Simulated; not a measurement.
Neutral palladium, 46 electrons, occupied as [Ar] 3d10 4s1.5 4p6 4d10 5p0.5 (fractional occupations, a model configuration). All-electron calculation, scalar-relativistic Kohn-Sham, PBE, spin-polarised, spherical densities, finite nucleus; open shells are filled with parallel spins first (spin-orbit coupling, left out, can overturn this in heavy ions); Fermi nuclear charge, rms radius 4.5318 fm. Program: a radial shooting solver on a logarithmic mesh with Libxc functionals.

Local quantities along the radius. ELF = 1/(1 + alpha^2) is the electron localisation function; alpha = (tau - tau_W)/tau_unif compares the Pauli kinetic energy density with that of the uniform gas (summed over spins). tau is taken from the large components.

```
   r/bohr * ELF (the largest magnitude, 0.999, reaches the edge; | marks zero)
 0.002037 |                                                      *
 0.002783 |                                                      *
 0.003801 |                                                      *
 0.005193 |                                                      *
 0.007095 |                                                      *
 0.009615 |                                                      *
  0.01314 |                                                      *
  0.01795 |                                                    *
  0.02452 |                                               *
  0.03349 |                               *
  0.04576 |                 *
  0.06251 |                       *
   0.0854 |                                      *
   0.1167 |                                       *
   0.1594 |                     *
   0.2178 |                    *
   0.2975 |                                       *
   0.4032 |                                       *
   0.5508 |             *
   0.7525 |                     *
    1.028 |                                        *
    1.404 |                                *
    1.919 |                *
    2.621 |      *
    3.581 | *
    4.892 | *
    6.683 |    *
     9.13 |   *
    12.47 |*
    17.04 *
```

On this mesh the ELF has minima near r = 0.046, 0.19, 0.65, 4.2 bohr, which separate the shells, and maxima near 0.099 (0.76), 0.35 (0.77), 1.0 (0.74).

Self-consistent cycle (total energy in hartree, residual of the potential): 1: -5043.522521, 3e+00; 2: -5044.024002, 2e+00; 3: -5044.195195, 4e-01; 4: -5044.213477, 7e-02; 5: -5044.213414, 5e-02; 6: -5044.213621, 2e-02; 7: -5044.213783, 1e-02; 8: -5044.213806, 1e-03; 9: -5044.213806, 4e-04; 10: -5044.213806, 2e-04; 11: -5044.213806, 8e-05; 12: -5044.213806, 2e-06; 13: -5044.213806, 3e-07; 14: -5044.213806, 2e-08; 15: -5044.213806, 1e-08; 16: -5044.213806, 9e-09.

The calculation behind this needed 0.21 s of wall time on one thread (processor not recorded).
